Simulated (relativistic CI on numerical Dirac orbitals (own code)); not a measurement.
Og LXXXIX: computed level list

Method of calculation: Dirac-Coulomb-Breit CI, separate exchange-only KLI orbitals for each configuration, model QED (radiative potential, 1s self-energy scaled to tabulated hydrogen-like ionisation energies up to Z = 110 and extrapolated), unscaled Slater integrals (own radial code, finite nucleus).

CI space (outside the closed core [Ar]): 3d10 4s2, 3d10 4s 4p, 3d10 4p2, 3d10 4s 4d, 3d10 4s 4f, 3d10 4d2, 3d10 4f2, 3d10 4p 4d, 3d10 4p 4f, 3d10 4d 4f, 3d10 4s 5s, 3d10 4s 5p, 3d10 4s 5d, 3d10 4s 5f, 3d10 4s 5g, 3d9 4s2 4p, 3d10 4s 6s, 3d10 4s 6p, 3d10 4s 6d, 3d10 4s 6f, 3d9 4s2 4d, 3d10 4s 7s, 3d9 4s2 4f, 3d9 4s2 5s, 3d9 4s2 5p, 3d9 4s2 5d. Double excitations out of closed p, d and f shells are left out; levels of such configurations are missing from the list, as are those of other unlisted configurations, and high levels can miss mixing partners. These lack a partner that the ground configuration has and come out too high: 3d9 4s2 4p, 3d9 4s2 4d, 3d9 4s2 4f, 3d9 4s2 5s, 3d9 4s2 5p.

| No. | Configuration | Term | J | E (10³ cm⁻¹) | % | Lifetime (s) |
| --- | --- | --- | --- | --- | --- | --- |
| 1 | 3d10 4s2 | 1S | 0 | 0.0 | 100 |  |
| 2 | 3d10 4s 4p | 3P° | 0 | 1575.4 | 100 |  |
| 3 | 3d10 4s 4p | 3P° | 1 | 1712.9 | 68 | 1.54e-11 |
| 4 | 3d10 4p2 | 3P | 0 | 3593.2 | 67 | 2.98e-12 |
| 5 | 3d10 4s 4p | 3P° | 2 | 12412.5 | 100 | 6.65e-11 |
| 6 | 3d10 4s 4p | 1P° | 1 | 12652.5 | 68 | 1.48e-14 |
| 7 | 3d10 4p2 | 3P | 1 | 14294.3 | 100 | 1.95e-14 |
| 8 | 3d10 4p2 | 1D | 2 | 14313.4 | 64 | 3.16e-14 |
| 9 | 3d10 4s 4d | 3D | 1 | 15033.9 | 100 | 1.70e-14 |
| 10 | 3d10 4s 4d | 3D | 2 | 15122.0 | 64 | 1.30e-14 |
| 11 | 3d10 4p 4d | 3F° | 2 | 16696.3 | 75 | 4.34e-12 |
| 12 | 3d10 4s 4d | 3D | 3 | 16847.4 | 100 | 3.24e-13 |
| 13 | 3d10 4s 4d | 1D | 2 | 16974.2 | 65 | 2.39e-13 |
| 14 | 3d10 4p 4d | 3D° | 1 | 16978.5 | 51 | 1.29e-14 |
| 15 | 3d10 4p 4d | 3P° | 2 | 18666.7 | 48 | 3.06e-13 |
| 16 | 3d10 4p 4d | 3F° | 3 | 18680.9 | 46 | 3.55e-13 |
| 17 | 3d10 4s 4f | 3F° | 2 | 19443.1 | 100 | 4.41e-13 |
| 18 | 3d10 4s 4f | 3F° | 3 | 19475.9 | 66 | 5.15e-13 |
| 19 | 3d10 4s 4f | 3F° | 4 | 20026.8 | 100 | 1.24e-12 |
| 20 | 3d10 4s 4f | 1F° | 3 | 20109.0 | 65 | 1.03e-12 |
| 21 | 3d10 4p 4f | 3G | 3 | 21176.1 | 73 | 4.47e-13 |
| 22 | 3d10 4p 4f | 3F | 2 | 21291.7 | 45 | 4.18e-13 |
| 23 | 3d10 4p 4f | 3D | 3 | 21825.4 | 54 | 9.97e-13 |
| 24 | 3d10 4p 4f | 3G | 4 | 21845.5 | 42 | 1.21e-12 |
| 25 | 3d10 4p2 | 3P | 2 | 25142.8 | 66 | 9.92e-15 |
| 26 | 3d10 4p2 | 1S | 0 | 25280.1 | 67 | 1.03e-14 |
| 27 | 3d10 4p 4d | 3D° | 2 | 27634.1 | 53 | 9.27e-15 |
| 28 | 3d10 4p 4d | 3P° | 0 | 27685.1 | 100 | 9.32e-15 |
| 29 | 3d10 4p 4d | 3P° | 1 | 27703.8 | 56 | 9.33e-15 |
| 30 | 3d10 4p 4d | 3F° | 3 | 27708.1 | 52 | 9.35e-15 |
| 31 | 3d10 4p 4d | 3F° | 4 | 29337.7 | 100 | 2.02e-14 |
| 32 | 3d10 4p 4d | 1D° | 2 | 29433.9 | 45 | 1.91e-14 |
| 33 | 3d10 4p 4d | 3D° | 3 | 29593.2 | 68 | 1.82e-14 |
| 34 | 3d10 4p 4d | 1P° | 1 | 29654.2 | 62 | 1.84e-14 |
| 35 | 3d10 4d2 | 3F | 2 | 30186.0 | 69 | 8.71e-15 |
| 36 | 3d10 4d2 | 3P | 0 | 30340.8 | 63 | 8.78e-15 |
| 37 | 3d10 4s 5s | 3S | 1 | 30759.1 | 100 | 6.11e-15 |
| 38 | 3d10 4s 5s | 1S | 0 | 30884.2 | 100 | 6.40e-15 |
| 39 | 3d10 4s 5p | 3P° | 0 | 31671.8 | 100 | 1.48e-14 |
| 40 | 3d10 4s 5p | 3P° | 1 | 31684.7 | 67 | 7.90e-15 |
| 41 | 3d10 4d2 | 1G | 4 | 31898.7 | 41 | 1.90e-14 |
| 42 | 3d10 4d2 | 3F | 3 | 31902.3 | 55 | 1.83e-14 |
| 43 | 3d10 4d2 | 3P | 2 | 31978.2 | 26 | 1.77e-14 |
| 44 | 3d10 4d2 | 3F | 3 | 32061.9 | 45 | 1.75e-14 |
| 45 | 3d10 4d2 | 3P | 1 | 32070.4 | 99 | 1.64e-14 |
| 46 | 3d10 4p 4f | 3D | 1 | 32093.8 | 99 | 1.86e-14 |
| 47 | 3d10 4p 4f | 3D | 2 | 32105.8 | 27 | 1.75e-14 |
| 48 | 3d10 4d2 | 1G | 4 | 32227.1 | 35 | 1.80e-14 |
| 49 | 3d10 4p 4f | 3G | 5 | 32602.2 | 100 | 2.08e-14 |
| 50 | 3d10 4p 4f | 3D | 3 | 32613.4 | 42 | 1.95e-14 |
| 51 | 3d10 4p 4f | 3F | 4 | 32626.8 | 62 | 2.06e-14 |
| 52 | 3d10 4p 4f | 1D | 2 | 32741.9 | 57 | 1.91e-14 |
| 53 | 3d10 4d2 | 3F | 4 | 33839.2 | 76 | 1.42e-13 |
| 54 | 3d10 4d2 | 1D | 2 | 33885.3 | 48 | 1.50e-13 |
| 55 | 3d10 4d2 | 1S | 0 | 34025.5 | 63 | 1.54e-13 |
| 56 | 3d10 4d 4f | 3H° | 4 | 34436.0 | 83 | 1.78e-14 |
| 57 | 3d10 4d 4f | 3F° | 2 | 34506.6 | 57 | 1.69e-14 |
| 58 | 3d10 4d 4f | 3G° | 3 | 34624.9 | 71 | 1.66e-14 |
| 59 | 3d10 4d 4f | 3D° | 1 | 34722.7 | 43 | 1.63e-14 |
| 60 | 3d10 4d 4f | 3G° | 4 | 35106.9 | 40 | 1.75e-14 |
| 61 | 3d10 4d 4f | 3F° | 3 | 35158.9 | 48 | 1.71e-14 |
| 62 | 3d10 4d 4f | 3H° | 5 | 35184.2 | 61 | 1.82e-14 |
| 63 | 3d10 4d 4f | 3P° | 2 | 35224.0 | 55 | 1.68e-14 |
| 64 | 3d9 4s2 4p | 3P° | 2 | 35307.5 | 49 | 9.17e-12 |
| 65 | 3d9 4s2 4p | 3F° | 3 | 35315.5 | 45 | 9.47e-12 |
| 66 | 3d10 4d 4f | 3G° | 4 | 36344.8 | 57 | 1.87e-13 |
| 67 | 3d10 4d 4f | 3F° | 3 | 36374.6 | 46 | 1.81e-13 |
| 68 | 3d10 4d 4f | 3D° | 2 | 36394.4 | 50 | 1.86e-13 |
| 69 | 3d10 4d 4f | 1H° | 5 | 36447.9 | 46 | 1.70e-13 |
| 70 | 3d10 4d 4f | 3P° | 1 | 36468.0 | 54 | 1.83e-13 |

Energies count from the lowest computed level; ° marks odd parity; lifetimes are radiative, by E1, M1, E2, M2, E3 decay to levels of this space only; some are left blank where a channel outside the calculation adds to the decay or the decay crosses a small, uncertain gap.

The mean weight of the leading LS term, summed over parents, in these 70 levels is 66 %, and that of the leading jj configuration (from the same eigenvectors) 95 %, so jj coupling describes them better and the LS labels are nominal.

At this charge energies of transitions that change n are usually good to better than 1 %, and those within a shell (Δn = 0) to a few per cent.

LS names give the leading component of a level, which can be under half, so a name can repeat, a term be missing and a line seem to break the LS rules.

The run behind this took 2.3 s (wall time) on one thread of Intel Xeon 6975P-C (Granite Rapids). The host was shared with other jobs, which can slow a run.
